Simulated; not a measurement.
Isolated molecules relaxed with PBE0-D4/def2-TZVP; ΔE leaves out vibrations. CBS: MP2 limit from def2 TZ/QZ plus the TZ coupled-cluster correction, frozen cores. Functionals use def2-TZVPP. B3LYP here is the variant with VWN-RPA as its local correlation; programs differ in this. One conformer a species, not always the lowest.

`C[SiH](Cl)S[SiH2]Cl` + `BN[SiH2][SiH3]` → `BN([SiH2][SiH3])[SiH2]Cl` + `C[SiH](S)Cl`  (ligand exchange at the Si–S bond)

```csv
level,ΔE (kcal/mol),difference from CCSD(T)/CBS
PBE-D4,5.4,2.5
r2SCAN-D4,4.3,1.4
PBE0-D4,4.8,1.9
B3LYP-D4,3.2,0.3
ωB97X-V,3.1,0.2
ωB97M-V,2.9,0.0
B2PLYP,3.2,0.3
PBE,5.9,3.0
r2SCAN,4.5,1.6
PBE0,5.2,2.3
B3LYP,3.9,1.0
HF/def2-TZVPP,1.7,-1.2
MP2/def2-TZVPP,2.7,-0.2
SCS-MP2/def2-TZVPP,2.0,-0.9
CCSD/def2-TZVPP,1.6,-1.3
CCSD(T)/def2-TZVPP,1.9,-1.0
HF/def2-QZVPP,1.4,-1.5
MP2/def2-QZVPP,3.1,0.2
SCS-MP2/def2-QZVPP,2.5,-0.4
HF/CBS(def2),1.4,-1.5
MP2/CBS(def2),3.6,0.7
CCSD/CBS(def2),2.6,-0.3
CCSD(T)/CBS,2.9,0
```

Largest T1 diagnostic among the species: 0.013.

CCSD(T)/CBS has its own doubt, a few kJ/mol and more with outer-core shells, so smaller differences from it don't rank the levels.

Wall times of runs on species here: PBE0-D4/def2-TZVP vibrational analysis (2 runs), 2 to 2.1 min each. They ran on 2 to 4 threads of Arm Neoverse V2 (where recorded). Some shared hosts; development build.
